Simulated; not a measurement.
Input (CCSD(T)/def2-TZVPPD):
A basis named .json is the Basis Set Exchange file of that set.

Input:
```yaml
crystal:
  periodic: [false, false, false]
  atoms:
    - {symbol: Y, position_ang: [0.28427316, 0.17044935, 0.07389960]}
    - {symbol: F, position_ang: [-0.99811462, 0.73578155, -1.23881457]}
    - {symbol: F, position_ang: [-0.23373574, -1.47439538, 0.91858298]}
basis:
  gaussian:
    orbitals: def2-TZVPPD.json
total_charge: 1
magnetization: {spin_polarized: true, initial_magnetization: 2}
correlation: {method: ccsd_t, electrons: outside_noble_gas}
```

Output:

```
Functional definition: HF
integrals: 0.43 GiB planned
897 factors; integrals over basis functions are off by at most 6.8e-4 eV
mean field: 0.38 GiB planned
mean field evaluation 1: about -6428.6281 eV, gradient 4.4e1 eV
mean field evaluation 2: about -6428.6391 eV, gradient 4.4e1 eV
mean field evaluation 4: about -6435.6182 eV, gradient 2.8e0 eV
mean field evaluation 8: about -6435.9755 eV, gradient 8.3e-1 eV
mean field evaluation 16: about -6436.1326 eV, gradient 1.3e-1 eV
mean field evaluation 32: about -6437.2339 eV, gradient 6.3e-1 eV
mean field evaluation 64: about -6437.2372 eV, gradient 5.1e-1 eV
mean field evaluation 96: about -6436.1345 eV, gradient 7.3e-5 eV
mean field evaluation 128: about -6435.7230 eV, gradient 2.0e-6 eV
mean field evaluation 160: about -6435.6203 eV, gradient 3.2e-1 eV
mean field evaluation 192: about -6437.2388 eV, gradient 1.4e-2 eV
mean field evaluation 224: about -6437.2265 eV, gradient 2.0e-6 eV
mean field evaluation 256: about -6436.5027 eV, gradient 1.9e-5 eV
mean field evaluation 288: about -6429.7470 eV, gradient 1.6e0 eV
mean field evaluation 320: about -6436.3191 eV, gradient 4.0e-1 eV
mean field evaluation 352: about -6432.9996 eV, gradient 1.1e1 eV
mean field evaluation 384: about -6436.1939 eV, gradient 1.6e-1 eV
mean field evaluation 416: about -6436.4874 eV, gradient 3.2e-1 eV
mean field evaluation 448: about -6437.0461 eV, gradient 6.5e-2 eV
mean field evaluation 480: about -6436.5024 eV, gradient 3.8e-2 eV
mean field evaluation 512: about -6436.0754 eV, gradient 4.2e0 eV
mean field evaluation 544: about -6436.4432 eV, gradient 3.4e-1 eV
mean field evaluation 576: about -6436.3104 eV, gradient 1.4e-1 eV
mean field evaluation 608: about -6436.1687 eV, gradient 3.5e0 eV
mean field evaluation 640: about -6436.0176 eV, gradient 2.1e0 eV
mean field evaluation 672: about -6436.4908 eV, gradient 2.5e-4 eV
mean field evaluation 704: about -6435.8654 eV, gradient 1.7e-1 eV
mean field evaluation 736: about -6435.7019 eV, gradient 1.1e-1 eV
mean field evaluation 768: about -6435.8615 eV, gradient 3.3e-3 eV
mean field evaluation 800: about -6433.2937 eV, gradient 3.9e0 eV
mean field evaluation 832: about -6436.1345 eV, gradient 5.1e-2 eV
mean field evaluation 864: about -6434.9243 eV, gradient 5.0e-3 eV
mean field evaluation 896: about -6435.0511 eV, gradient 9.8e-1 eV
mean field evaluation 928: about -6435.0641 eV, gradient 7.5e-2 eV
mean field evaluation 960: about -6435.3817 eV, gradient 6.0e-1 eV
mean field evaluation 992: about -6430.3050 eV, gradient 5.9e-4 eV
mean field evaluation 1024: about -6434.0292 eV, gradient 2.3e-3 eV
mean field evaluation 1056: about -6434.6768 eV, gradient 1.4e0 eV
mean field evaluation 1088: about -6434.7166 eV, gradient 2.8e0 eV
mean field evaluation 1120: about -6433.9499 eV, gradient 8.7e-1 eV
mean field evaluation 1152: about -6434.4812 eV, gradient 1.2e0 eV
mean field evaluation 1184: about -6429.8147 eV, gradient 6.8e-1 eV
mean field evaluation 1216: about -6437.2370 eV, gradient 5.0e-2 eV
mean field evaluation 1248: about -6436.9961 eV, gradient 9.3e-1 eV
mean field evaluation 1280: about -6436.3150 eV, gradient 1.2e-1 eV
mean field evaluation 1312: about -6434.6331 eV, gradient 1.0e-1 eV
mean field -6437.23885025 eV, -236.5641644296 hartree, gradient 2.3e-6 eV, S^2 2.005074; 45 other end points of the search recorded, 0 dependent functions left out
determinant -6437.23885025 eV, -236.5641644296 hartree, with singles and doubles -6450.72731606 eV, -237.0598564050 hartree
determinant -6437.22648979 eV, -236.5637101911 hartree, with singles and doubles -6450.67365119 eV, -237.0578842578 hartree
determinant -6437.04678582 eV, -236.5571061918 hartree, with singles and doubles -6450.55697674 eV, -237.0535965506 hartree
determinant -6436.50271313 eV, -236.5371118892 hartree, with singles and doubles -6449.90833671 eV, -237.0297594693 hartree
determinant -6436.49076543 eV, -236.5366728193 hartree, with singles and doubles -6449.91115568 eV, -237.0298630646 hartree
determinant -6436.43155415 eV, -236.5344968449 hartree, with singles and doubles -6449.90145053 eV, -237.0295064068 hartree
determinant -6436.32444892 eV, -236.5305608004 hartree, with singles and doubles -6449.74854905 eV, -237.0238873808 hartree
determinant -6436.19390879 eV, -236.5257635393 hartree, with singles and doubles -6449.66078703 eV, -237.0206621862 hartree
determinant -6436.18303940 eV, -236.5253640965 hartree, with singles and doubles -6449.57306796 eV, -237.0174385701 hartree
determinant -6436.13454999 eV, -236.5235821435 hartree, with singles and doubles -6450.78843099 eV, -237.0621023374 hartree
determinant -6435.86356539 eV, -236.5136236429 hartree, with singles and doubles -6449.34000043 eV, -237.0088734961 hartree
determinant -6435.86149686 eV, -236.5135476259 hartree, with singles and doubles -6449.39566151 eV, -237.0109190031 hartree
determinant -6435.72302209 eV, -236.5084587721 hartree, with singles and doubles -6450.51230735 eV, -237.0519549808 hartree
determinant -6435.68909506 eV, -236.5072119766 hartree, with singles and doubles -6449.19747441 eV, -237.0036357615 hartree
determinant -6435.61906213 eV, -236.5046383141 hartree, with singles and doubles -6450.47681747 eV, -237.0506507517 hartree
determinant -6435.38281338 eV, -236.4959563327 hartree, with singles and doubles -6449.99206398 eV, -237.0328363897 hartree
determinant -6435.31447153 eV, -236.4934448157 hartree, with singles and doubles -6450.24928083 eV, -237.0422889344 hartree
determinant -6435.06508170 eV, -236.4842799088 hartree, with singles and doubles -6449.78549833 eV, -237.0252452419 hartree
determinant -6434.92430950 eV, -236.4791066258 hartree, with singles and doubles -6449.64984317 eV, -237.0202600069 hartree
determinant -6434.90875316 eV, -236.4785349407 hartree, with singles and doubles -6449.62741780 eV, -237.0194358897 hartree
determinant -6434.73761485 eV, -236.4722457240 hartree, with singles and doubles -6449.45431484 eV, -237.0130744731 hartree
determinant -6434.71497554 eV, -236.4714137447 hartree, with singles and doubles -6449.40330398 eV, -237.0111998586 hartree
determinant -6434.63939742 eV, -236.4686363001 hartree, with singles and doubles -6449.74291233 eV, -237.0236802353 hartree
determinant -6434.59291565 eV, -236.4669281264 hartree, with singles and doubles -6449.40383474 eV, -237.0112193638 hartree
determinant -6434.38849519 eV, -236.4594158132 hartree, with singles and doubles -6449.15732993 eV, -237.0021604792 hartree
determinant -6434.29763390 eV, -236.4560767222 hartree, with singles and doubles -6449.09610273 eV, -236.9999104208 hartree
determinant -6434.23165301 eV, -236.4536519694 hartree, with singles and doubles -6449.11088264 eV, -237.0004535725 hartree
determinant -6434.02915418 eV, -236.4462102743 hartree, with singles and doubles -6448.93579771 eV, -236.9940193202 hartree
determinant -6433.95810125 eV, -236.4435991274 hartree, with singles and doubles -6448.93700721 eV, -236.9940637684 hartree
determinant -6437.23885025 eV, -236.5641644296 hartree, with singles and doubles -6450.79085564 eV, -237.0621914418 hartree
determinant -6437.22648979 eV, -236.5637101911 hartree, with singles and doubles -6450.73639742 eV, -237.0601901391 hartree
determinant -6437.04678582 eV, -236.5571061918 hartree, with singles and doubles -6450.60897422 eV, -237.0555074228 hartree
determinant -6436.50271313 eV, -236.5371118892 hartree, with singles and doubles -6449.96518152 eV, -237.0318484776 hartree
determinant -6436.49076543 eV, -236.5366728193 hartree, with singles and doubles -6449.96553662 eV, -237.0318615271 hartree
determinant -6436.43155415 eV, -236.5344968449 hartree, with singles and doubles -6449.95021048 eV, -237.0312983018 hartree
determinant -6436.32444892 eV, -236.5305608004 hartree, with singles and doubles -6449.79746697 eV, -237.0256850815 hartree
determinant -6436.19390879 eV, -236.5257635393 hartree, with singles and doubles -6449.70666075 eV, -237.0223480143 hartree
determinant -6436.18303940 eV, -236.5253640965 hartree, with singles and doubles -6449.62531048 eV, -237.0193584470 hartree
determinant -6436.13454999 eV, -236.5235821435 hartree, with singles and doubles -6450.83001922 eV, -237.0636306768 hartree
determinant -6437.23885025 eV, -236.5641644296 hartree, with singles and doubles -6450.82387560 eV, -237.0634049027 hartree
determinant -6437.22648979 eV, -236.5637101911 hartree, with singles and doubles -6450.73844312 eV, -237.0602653172 hartree
determinant -6437.04678582 eV, -236.5571061918 hartree, with singles and doubles -6450.62009397 eV, -237.0559160662 hartree
determinant -6436.13454999 eV, -236.5235821435 hartree, with singles and doubles -6450.83416778 eV, -237.0637831334 hartree
determinant -6435.72302209 eV, -236.5084587721 hartree, with singles and doubles -6450.51701165 eV, -237.0521278608 hartree
determinant -6435.61906213 eV, -236.5046383141 hartree, with singles and doubles -6450.48586127 eV, -237.0509831053 hartree
6 core orbitals not correlated, not the lowest: weight in the atoms' cores, before any rotation towards them, 0.759 or more for the frozen orbitals, at most 0.221 for the correlated occupied ones
reference -6436.13454999 eV, -236.5235821435 hartree; 9, 7 occupied and 121, 123 virtual orbitals, 897 factors
second order -14.37395488 eV of doubles, -0.00000000 eV of singles
coupled cluster: 1.01 GiB planned
coupled cluster: 1.44 GiB planned
cycle   1  -13.69753413 eV  change    -1.8e0 eV  update   7.6e-2
cycle   2  -14.54609230 eV  change   -8.5e-1 eV  update   4.6e-2
cycle   3  -14.65793926 eV  change   -1.1e-1 eV  update   2.3e-2
cycle   4  -14.68815318 eV  change   -3.0e-2 eV  update   8.9e-3
cycle   5  -14.69546896 eV  change   -7.3e-3 eV  update   3.5e-3
cycle   6  -14.69676707 eV  change   -1.3e-3 eV  update   2.0e-3
cycle   7  -14.69845553 eV  change   -1.7e-3 eV  update   1.3e-3
cycle   8  -14.69890276 eV  change   -4.5e-4 eV  update   8.9e-4
cycle   9  -14.69943312 eV  change   -5.3e-4 eV  update   6.4e-4
cycle  10  -14.69911648 eV  change    3.2e-4 eV  update   5.0e-4
cycle  11  -14.69934456 eV  change   -2.3e-4 eV  update   4.1e-4
cycle  12  -14.69962652 eV  change   -2.8e-4 eV  update   3.4e-4
cycle  13  -14.69981192 eV  change   -1.9e-4 eV  update   2.7e-4
cycle  14  -14.69943451 eV  change    3.8e-4 eV  update   1.9e-4
cycle  15  -14.69948954 eV  change   -5.5e-5 eV  update   1.1e-4
cycle  16  -14.69958555 eV  change   -9.6e-5 eV  update   6.6e-5
cycle  17  -14.69963318 eV  change   -4.8e-5 eV  update   4.7e-5
cycle  18  -14.69961785 eV  change    1.5e-5 eV  update   3.7e-5
cycle  19  -14.69959787 eV  change    2.0e-5 eV  update   2.9e-5
cycle  20  -14.69959491 eV  change    3.0e-6 eV  update   2.1e-5
cycle  21  -14.69960462 eV  change   -9.7e-6 eV  update   1.4e-5
cycle  22  -14.69960749 eV  change   -2.9e-6 eV  update   7.3e-6
cycle  23  -14.69961421 eV  change   -6.7e-6 eV  update   4.1e-6
cycle  24  -14.69961492 eV  change   -7.2e-7 eV  update   2.6e-6
coupled cluster: 1.44 GiB planned
perturbative correction -0.53995378 eV, -0.0198429353 hartree
WARN: these amplitudes may be one of several solutions (largest doubles amplitude 0.06, level shift 13.56 eV)
Total energy: -6451.37411869 eV, -237.0836259635 hartree
```

This state (charge 1, triplet) is run at the relaxed geometry of the species with charge 1 and multiplicity 1, and is a spin state other than that species' own.

The program attaches cautions to this result: other roots.

The coupled-cluster reference (-6436.13 eV) is a saddle point of the unrestricted Hartree–Fock energy, not the lowest determinant found (-6437.24 eV); of the determinants compared, it gives the lowest energy with singles and doubles. This reference is spin-contaminated: <S^2> is 2.10 against 2.00 for a pure state.
